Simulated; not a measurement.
Born–Oppenheimer molecular dynamics of C2H7O2Si (12 atoms, charge -1, multiplicity 1). It goes on from the last frame of an earlier run, with new velocities.

Level of theory: UKS PBE0/STO-3G.

- ensemble: NVT, Langevin thermostat
- time step: 0.25 fs
- steps asked: 250
- set temperature: 1500 K
- friction: 0.02 /fs
- seed: 82609

First frame:

```xyz
12
Properties=species:S:1:pos:R:3
C 0.207 -0.259 -2.268
C -0.245 0.316 -0.835
O -0.633 1.509 -0.697
O -0.035 -0.542 0.149
H 0.192 -1.402 -2.235
H 1.212 0.038 -2.463
H -0.469 -0.078 -3.101
Si 0.180 0.049 2.079
H -1.076 0.755 2.062
H 0.160 -1.397 2.302
H 0.387 0.300 3.539
H 1.494 0.586 1.754
```

Task: What does the run give?

Result: All steps were run.

- steps done: 250
- time covered: 62.5 fs
- mean temperature over the second half: 1440 K
- spread of the potential energy over the second half: 17.0 meV per atom
- mean potential energy of the second half above the start: 95.0 meV per atom

A run of 0.062 ps of so small a system gives no equilibrium averages. Limits of this set-up: minimal basis, an anion without diffuse functions, the dipole of an ion depends on the origin.

Task: What happens to the structure?

Result: The same pairs are bonded in the first frame and the last. Pairs count as bonded within 1.25 times the sum of covalent radii (0.12 Å more for H–H). The details hang on the random start.

Task: How do temperature and energy run in time?

Result: 
```json
{"time (fs)": "0.0", "T (K)": "1375", "potential energy less start (eV)": "0.000"}
{"time (fs)": "5.0", "T (K)": "1130", "potential energy less start (eV)": "0.708"}
{"time (fs)": "10.0", "T (K)": "733", "potential energy less start (eV)": "1.205"}
{"time (fs)": "15.0", "T (K)": "739", "potential energy less start (eV)": "1.085"}
{"time (fs)": "20.0", "T (K)": "1309", "potential energy less start (eV)": "0.553"}
{"time (fs)": "25.0", "T (K)": "1089", "potential energy less start (eV)": "1.325"}
{"time (fs)": "30.0", "T (K)": "1191", "potential energy less start (eV)": "1.336"}
{"time (fs)": "35.0", "T (K)": "1600", "potential energy less start (eV)": "0.762"}
{"time (fs)": "40.0", "T (K)": "1179", "potential energy less start (eV)": "1.287"}
{"time (fs)": "45.0", "T (K)": "1483", "potential energy less start (eV)": "1.054"}
{"time (fs)": "50.0", "T (K)": "1327", "potential energy less start (eV)": "1.485"}
{"time (fs)": "55.0", "T (K)": "1308", "potential energy less start (eV)": "1.407"}
{"time (fs)": "60.0", "T (K)": "1703", "potential energy less start (eV)": "1.256"}
```

Run time: 8.1 min on 1 thread of Intel(R) Xeon(R) 6975P-C (Granite Rapids), with other jobs on the host, peak memory 0.15 GiB.
